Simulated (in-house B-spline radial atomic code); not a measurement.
Successive ionisation energies of astatine; each step leads to the configuration of the next row (after the last: [Ar] 3d10 4s1). NIST's values go from ground level to ground level; the uncertainty of those that are theory runs from under 0.1 % in few-electron ions to several per cent in heavy many-electron ones. Computed with a radial B-spline atomic code at the basis-set limit: non-relativistic Hartree-Fock, average of the configuration, point nuclei.

This level leaves out relativity, spin-orbit splitting included, which matters for heavy ions.

```
  ion      configuration  ionisation energy (eV)  tabulated value (eV)    tabulated kind  computed minus tabulated (eV)  highest orbital  largest mean radius (bohr)
At40+           [Kr] 4d9                  2022.6                  2007  tabulated theory                             16               4d                     0.37345
At41+           [Kr] 4d8                  2085.7                  2071  tabulated theory                             15               4d                     0.37184
At42+           [Kr] 4d7                  2149.3                  2139  tabulated theory                             10               4d                     0.37024
At43+           [Kr] 4d6                  2213.6                  2203  tabulated theory                             11               4d                     0.36865
At44+           [Kr] 4d5                  2278.4                  2266  tabulated theory                             12               4d                     0.36707
At45+           [Kr] 4d4                  2343.9                  2373  tabulated theory                            -29               4d                     0.36551
At46+           [Kr] 4d3                       ?                     ?  tabulated theory                              ?                ?                           ?
At47+           [Kr] 4d2                  2476.6                  2510  tabulated theory                            -33               4d                      0.3624
At48+           [Kr] 4d1                  2543.9                  2576  tabulated theory                            -32               4d                     0.36087
At49+  [Ar] 3d10 4s2 4p6                  2796.8                  2841  tabulated theory                            -44               4p                     0.35935
At50+  [Ar] 3d10 4s2 4p5                  2861.5                  2905  tabulated theory                            -43               4p                     0.35803
At51+  [Ar] 3d10 4s2 4p4                       ?                     ?  tabulated theory                              ?                ?                           ?
At52+  [Ar] 3d10 4s2 4p3                       ?                     ?  tabulated theory                              ?                ?                           ?
At53+  [Ar] 3d10 4s2 4p2                  3058.4                  3312  tabulated theory                           -254               4p                     0.35416
At54+  [Ar] 3d10 4s2 4p1                  3124.8                  3388  tabulated theory                           -263               4p                     0.35289
At55+      [Ar] 3d10 4s2                  3283.8                  3573  tabulated theory                           -289               4s                     0.35163
```

Question: Fill in the row of At46+.

Answer: ionisation energy (eV): 2410.0; tabulated value (eV): 2439; computed minus tabulated (eV): -29; highest orbital: 4d; largest mean radius (bohr): 0.36395.

Question: Fill in the row of At51+.

Answer: ionisation energy (eV): 2926.7; tabulated value (eV): 2977; computed minus tabulated (eV): -50; highest orbital: 4p; largest mean radius (bohr): 0.35673.

Question: Fill in the row of At52+.

Answer: ionisation energy (eV): 2992.3; tabulated value (eV): 3042; computed minus tabulated (eV): -50; highest orbital: 4p; largest mean radius (bohr): 0.35544.

Timing: 17 timed runs behind this needed 0.04 to 0.13 s of wall time each (median 0.07 s), on one thread (processor not recorded).
